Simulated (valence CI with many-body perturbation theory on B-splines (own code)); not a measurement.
# At72+: electric-dipole lines

Computed by relativistic CI+MBPT: three valence electrons over a frozen Dirac-Fock core [Ne], a basis of 11 s, 11 p, 9 d, 7 f, 5 g, 2 h, 1 i functions for each j, with the one-electron correlation potential Σ1 (screened to all orders), the two-electron term Σ2, the three-electron term Σ3, Breit, model QED; selected single and double excitations, second order for the rest (own B-spline code, finite nucleus).

No measured spectrum was set against this ion. As an estimate, large intervals hold to a few tenths of a per cent, small ones and those within an open d or f shell to about a per cent.

Lines 101 to 150 of 257 in falling wavelength, among levels below 2389.5 eV, chosen from the strongest by gf and those to the six lowest levels. Wavelengths and rates use the calculated energies. Electric multipoles are in the length gauge, E1 and E2 with the static RPA response of the core. Weak lines are less certain than strong ones. Lines between different terms over intervals too small for the method are left out, as are lines whose strength nearly cancels. The highest levels of a list are the least certain.

Levels are named by their leading jj configuration (3d3/2^4 stands for four electrons in 3d with j = 3/2), which in mixed levels can hold well under half, so a name can repeat and another be missing. Letters in brackets count levels of one name in rising energy.

| λ vac (nm) | Upper | Lower | A (s⁻¹) | S (a.u.) with core polarisation | S without |
| --- | --- | --- | --- | --- | --- |
| 1.369 | (3s 3p3/2 3d5/2) J=3/2 [a] | (3s^2 3d5/2) J=5/2 | 8.19e+11 | 4.15e-03 | 4.20e-03 |
| 1.367 | (3p1/2 3p3/2^2) J=5/2 | (3s 3p1/2 3p3/2) J=3/2 [b] | 2.28e+12 | 1.72e-02 | 1.74e-02 |
| 1.363 | (3p1/2 3p3/2 3d5/2) J=5/2 [a] | (3s 3p1/2 3d5/2) J=5/2 [b] | 2.38e+12 | 1.78e-02 | 1.80e-02 |
| 1.360 | (3p1/2 3p3/2 3d5/2) J=9/2 | (3s 3p1/2 3d5/2) J=7/2 | 2.64e+12 | 3.28e-02 | 3.32e-02 |
| 1.360 | (3p1/2 3p3/2 3d3/2) J=5/2 [a] | (3s 3p1/2 3d3/2) J=5/2 | 1.24e+12 | 9.25e-03 | 9.36e-03 |
| 1.357 | (3p1/2 3p3/2 3d3/2) J=3/2 [b] | (3s 3p1/2 3d3/2) J=3/2 [b] | 6.06e+11 | 2.99e-03 | 3.02e-03 |
| 1.355 | (3p1/2 3p3/2 3d3/2) J=5/2 [b] | (3s 3p1/2 3d3/2) J=3/2 [b] | 4.25e+12 | 3.13e-02 | 3.17e-02 |
| 1.355 | (3p1/2 3p3/2^2) J=3/2 | (3s 3p1/2 3p3/2) J=3/2 [b] | 9.68e+11 | 4.75e-03 | 4.81e-03 |
| 1.348 | (3s 3p1/2 3d3/2) J=3/2 [a] | (3s 3p1/2^2) J=1/2 | 2.96e+11 | 1.43e-03 | 1.45e-03 |
| 1.347 | (3s 3p3/2 3d3/2) J=3/2 [b] | (3s^2 3d3/2) J=3/2 | 3.58e+12 | 1.73e-02 | 1.75e-02 |
| 1.345 | (3p1/2 3p3/2 3d5/2) J=5/2 [a] | (3s 3p1/2 3d5/2) J=7/2 | 7.77e+11 | 5.60e-03 | 5.67e-03 |
| 1.345 | (3p1/2 3p3/2 3d5/2) J=5/2 [b] | (3s 3p1/2 3d5/2) J=3/2 | 1.34e+12 | 9.66e-03 | 9.79e-03 |
| 1.345 | (3p1/2 3p3/2 3d3/2) J=3/2 [a] | (3s 3p1/2 3d3/2) J=5/2 | 1.57e+12 | 7.56e-03 | 7.66e-03 |
| 1.344 | (3p1/2 3p3/2 3d5/2) J=7/2 [a] | (3s 3p1/2 3d5/2) J=5/2 [a] | 4.64e+12 | 4.45e-02 | 4.51e-02 |
| 1.343 | (3p1/2 3p3/2 3d5/2) J=7/2 [b] | (3s 3p1/2 3d5/2) J=5/2 [b] | 5.16e+11 | 4.94e-03 | 5.00e-03 |
| 1.340 | (3s 3p3/2 3d5/2) J=7/2 [b] | (3s^2 3d5/2) J=5/2 | 8.10e+12 | 7.71e-02 | 7.81e-02 |
| 1.334 | (3p1/2 3p3/2^2) J=5/2 | (3s 3p1/2 3p3/2) J=5/2 | 8.80e+11 | 6.19e-03 | 6.26e-03 |
| 1.334 | (3p1/2 3d3/2^2) J=5/2 | (3p1/2^2 3d3/2) J=3/2 | 1.61e+12 | 1.13e-02 | 1.15e-02 |
| 1.334 | (3s 3p1/2 3p3/2) J=3/2 [b] | (3s^2 3p1/2) J=1/2 | 2.12e+12 | 9.93e-03 | 1.01e-02 |
| 1.332 | (3p1/2 3p3/2 3d3/2) J=1/2 [b] | (3s 3p1/2 3d3/2) J=1/2 | 2.13e+12 | 4.97e-03 | 5.03e-03 |
| 1.331 | (3p1/2 3p3/2 3d3/2) J=7/2 | (3s 3p1/2 3d3/2) J=5/2 | 5.93e+12 | 5.52e-02 | 5.59e-02 |
| 1.331 | (3p1/2 3p3/2 3d3/2) J=3/2 [a] | (3p1/2^2 3p3/2) J=3/2 | 7.16e+11 | 3.33e-03 | 3.37e-03 |
| 1.328 | (3p1/2 3p3/2 3d5/2) J=1/2 | (3s 3p1/2 3d5/2) J=3/2 | 1.83e+12 | 4.23e-03 | 4.28e-03 |
| 1.328 | (3s 3p3/2 3d3/2) J=5/2 [b] | (3s^2 3d3/2) J=3/2 | 1.49e+13 | 1.03e-01 | 1.05e-01 |
| 1.326 | (3p1/2 3p3/2 3d5/2) J=7/2 [b] | (3s 3p1/2 3d5/2) J=7/2 | 5.21e+11 | 4.80e-03 | 4.86e-03 |
| 1.326 | (3p1/2 3p3/2^2) J=1/2 | (3s 3p1/2 3p3/2) J=3/2 [b] | 4.32e+12 | 9.94e-03 | 1.01e-02 |
| 1.326 | (3p1/2 3p3/2 3d3/2) J=1/2 [a] | (3p1/2^2 3p3/2) J=3/2 | 2.36e+12 | 5.44e-03 | 5.51e-03 |
| 1.325 | (3p1/2 3p3/2 3d5/2) J=3/2 [a] | (3s 3p1/2 3d5/2) J=5/2 [a] | 1.44e+12 | 6.59e-03 | 6.67e-03 |
| 1.324 | (3p1/2^2 3p3/2) J=3/2 | (3s 3p1/2^2) J=1/2 | 1.30e+12 | 5.96e-03 | 6.03e-03 |
| 1.322 | (3p1/2 3p3/2^2) J=3/2 | (3s 3p1/2 3p3/2) J=5/2 | 1.20e+12 | 5.48e-03 | 5.55e-03 |
| 1.321 | (3p1/2 3p3/2 3d5/2) J=5/2 [b] | (3s 3p1/2 3d5/2) J=7/2 | 6.72e+11 | 4.59e-03 | 4.65e-03 |
| 1.321 | (3p1/2 3p3/2 3d3/2) J=5/2 [a] | (3s 3p1/2 3d3/2) J=3/2 [a] | 2.05e+12 | 1.40e-02 | 1.42e-02 |
| 1.319 | (3s 3p3/2 3d3/2) J=3/2 [a] | (3s 3p1/2 3p3/2) J=3/2 [b] | 2.46e+11 | 1.12e-03 | 1.13e-03 |
| 1.316 | (3s 3p3/2 3d3/2) J=1/2 [b] | (3s^2 3d3/2) J=3/2 | 1.15e+13 | 2.60e-02 | 2.63e-02 |
| 1.315 | (3s 3p3/2 3d3/2) J=1/2 [a] | (3s 3p1/2 3p3/2) J=3/2 [b] | 3.00e+12 | 6.73e-03 | 6.82e-03 |
| 1.315 | (3s 3p3/2^2) J=1/2 | (3s^2 3p3/2) J=3/2 | 6.99e+12 | 1.57e-02 | 1.59e-02 |
| 1.314 | (3s 3p1/2 3p3/2) J=1/2 | (3s^2 3p1/2) J=1/2 | 9.63e+12 | 2.16e-02 | 2.18e-02 |
| 1.314 | (3p1/2 3p3/2 3d5/2) J=3/2 [b] | (3s 3p1/2 3d5/2) J=5/2 [b] | 3.79e+12 | 1.70e-02 | 1.72e-02 |
| 1.309 | (3s 3d3/2 3d5/2) J=5/2 [a] | (3s 3p1/2 3d5/2) J=3/2 | 4.22e+11 | 2.80e-03 | 2.84e-03 |
| 1.308 | (3s 3p3/2 3d3/2) J=5/2 [a] | (3s 3p1/2 3p3/2) J=3/2 [b] | 1.56e+12 | 1.03e-02 | 1.04e-02 |
| 1.308 | (3s 3p3/2 3d5/2) J=3/2 [b] | (3s^2 3d5/2) J=5/2 | 8.89e+12 | 3.92e-02 | 3.97e-02 |
| 1.307 | (3p1/2 3p3/2 3d3/2) J=3/2 [a] | (3s 3p1/2 3d3/2) J=3/2 [a] | 3.71e+12 | 1.64e-02 | 1.66e-02 |
| 1.304 | (3s 3p3/2 3d5/2) J=5/2 [b] | (3s^2 3d5/2) J=5/2 | 8.07e+12 | 5.31e-02 | 5.38e-02 |
| 1.303 | (3s 3p3/2^2) J=3/2 | (3s^2 3p3/2) J=3/2 | 1.42e+13 | 6.22e-02 | 6.30e-02 |
| 1.303 | (3p1/2 3p3/2^2) J=5/2 | (3s 3p1/2 3p3/2) J=3/2 [a] | 5.27e+11 | 3.45e-03 | 3.50e-03 |
| 1.302 | (3p1/2 3p3/2 3d3/2) J=1/2 [a] | (3s 3p1/2 3d3/2) J=3/2 [a] | 4.78e+12 | 1.04e-02 | 1.06e-02 |
| 1.301 | (3p1/2 3p3/2 3d5/2) J=7/2 [b] | (3s 3p1/2 3d5/2) J=5/2 [a] | 1.16e+12 | 1.01e-02 | 1.02e-02 |
| 1.300 | (3s 3d3/2 3d5/2) J=7/2 [a] | (3s 3p1/2 3d5/2) J=5/2 [b] | 6.20e+11 | 5.37e-03 | 5.44e-03 |
| 1.299 | (3s 3d3/2^2) J=3/2 | (3s 3p1/2 3d3/2) J=1/2 | 7.27e+12 | 3.14e-02 | 3.19e-02 |
| 1.296 | (3p1/2 3p3/2 3d5/2) J=5/2 [b] | (3s 3p1/2 3d5/2) J=5/2 [a] | 2.82e+12 | 1.82e-02 | 1.84e-02 |

Timing: the calculation behind this took 85 s of wall time on one thread of Arm Neoverse V2. The host was shared, so the time is rough.
